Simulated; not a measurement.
Results of a calculation; reference values are marked as such.
Am34+, configuration [Kr] 4d10 4f14 5s1.

Code: a radial shooting solver on a logarithmic mesh with Libxc functionals. Model: scalar-relativistic Kohn-Sham, PBE, spin-polarised, spherical densities, finite nucleus; open shells are filled with parallel spins first (spin-orbit coupling, left out, can overturn this in heavy ions); Fermi nuclear charge, rms radius 5.9048 fm.

Energy parts (Ry):
part                        energy
total                  -59633.8642
kinetic                 71181.9022
electron-nucleus      -146944.8967
Hartree                 17046.8532
exchange-correlation     -917.7229

Orbitals (lengths in bohr, moments of r in powers of bohr; r(max) is where P^2 peaks):
| orbital | occ. | eigenvalue (Ry) | <r^4> | r(max) |
|---|---|---|---|---|
| 1s up | 1 | -9296.519 | 1.649e-07 | 0.007663 |
| 1s down | 1 | -9296.482 | 1.649e-07 | 0.007663 |
| 2s up | 1 | -1823.397 | 0.00002219 | 0.04595 |
| 2s down | 1 | -1823.375 | 0.00002219 | 0.04595 |
| 2p up | 3 | -1512.529 | 0.00002083 | 0.03960 |
| 2p down | 3 | -1512.508 | 0.00002083 | 0.03960 |
| 3s up | 1 | -521.4862 | 0.0007761 | 0.1302 |
| 3s down | 1 | -521.4644 | 0.0007761 | 0.1302 |
| 3p up | 3 | -435.7006 | 0.0009451 | 0.1336 |
| 3p down | 3 | -435.6789 | 0.0009451 | 0.1337 |
| 3d up | 5 | -364.9690 | 0.0007294 | 0.1093 |
| 3d down | 5 | -364.9475 | 0.0007294 | 0.1093 |
| 4s up | 1 | -189.1550 | 0.01484 | 0.2881 |
| 4s down | 1 | -189.1126 | 0.01482 | 0.2882 |
| 4p up | 3 | -160.7766 | 0.02040 | 0.3087 |
| 4p down | 3 | -160.7251 | 0.02035 | 0.3087 |
| 4d up | 5 | -133.5967 | 0.02419 | 0.3101 |
| 4d down | 5 | -133.5360 | 0.02411 | 0.3101 |
| 4f up | 7 | -105.5402 | 0.02324 | 0.2651 |
| 4f down | 7 | -105.4801 | 0.02312 | 0.2651 |
| 5s up | 1 | -92.68083 | 0.1791 | 0.5671 |
| 5s down | 0 | -92.45586 | 0.1789 | 0.5670 |

The highest occupied level is 5s up at -1261.0 eV. The density falls to 0.001 e/bohr^3 at r = 1.19 bohr. The electron density at the nucleus is 8.745e+06 e/bohr^3 (large components only). Summed over all electrons, <r^2> = 4.625 bohr^2, which gives a Langevin (diamagnetic) susceptibility term of -3.66 x 10^-6 cm^3/mol. Spin moment in Bohr magnetons: 1.

Cost: the run behind this took 0.24 s of wall time on one thread (processor not recorded).
